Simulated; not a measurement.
Reaction (ligand exchange at the Si–C bond): `C[Si](C)(N)F` + HCl → `C[Si](N)(F)Cl` + CH₄

Calculated with an electronic-structure code (gas phase, PBE0-D4/def2-TZVP geometries, no zero-point term in ΔE). CCSD(T)/CBS adds triple-zeta CCSD(T) − MP2 to the extrapolated MP2 energy (def2 sets, frozen cores). This one scheme is used for every species. DFT in def2-TZVPP. One conformer a species, not always the lowest.

```tsv
level	ΔE (kcal/mol)
r2SCANh-D4	-27.2
CAM-B3LYP-D4	-26.3
revPBE	-26.0
BLYP	-26.3
HF/def2-SVP	-27.9
MP2/def2-TZVPP	-26.7
MP2/def2-QZVPP	-27.1
HF/CBS(def2)	-28.4
```

(1) What does CCSD(T)/CBS give? (Estimate.)

Largest T1 diagnostic among the species: 0.010.

Answers

(1) The calculation gave: -26.0 kcal/mol. The listed levels differ from it by -1.2, -0.3, 0.0, -0.3, -1.9, -0.7, -1.1, -2.4 kcal/mol.

In def2-TZVPP, CCSD(T) changes the Hartree–Fock value by +3.1 kcal/mol (the triples alone add +0.1 kcal/mol) and MP2 changes it by +1.7 kcal/mol. At CCSD(T), def2-SVP lies +0.8 kcal/mol from the extrapolated value and def2-TZVPP +0.7 kcal/mol. From BLYP to BHLYP (50 % exact exchange), in def2-TZVPP and without D4, ΔE moves by −1.0 kcal/mol.

CCSD(T)/CBS has its own doubt, a few kJ/mol and more with outer-core shells, so smaller differences from it don't rank the levels.

Wall-clock times of runs on species here (2 to 13 atoms): PBE0-D4/def2-TZVPP single point (4 runs), 0.2 to 4.6 s each; PBE0-D4/def2-TZVP vibrational analysis (4 runs), 1.5 s to 3.4 min each. They ran on 2 to 4 threads of Intel Xeon at 2.8 GHz (where recorded). Some hosts were shared with other jobs. The program was a development build.
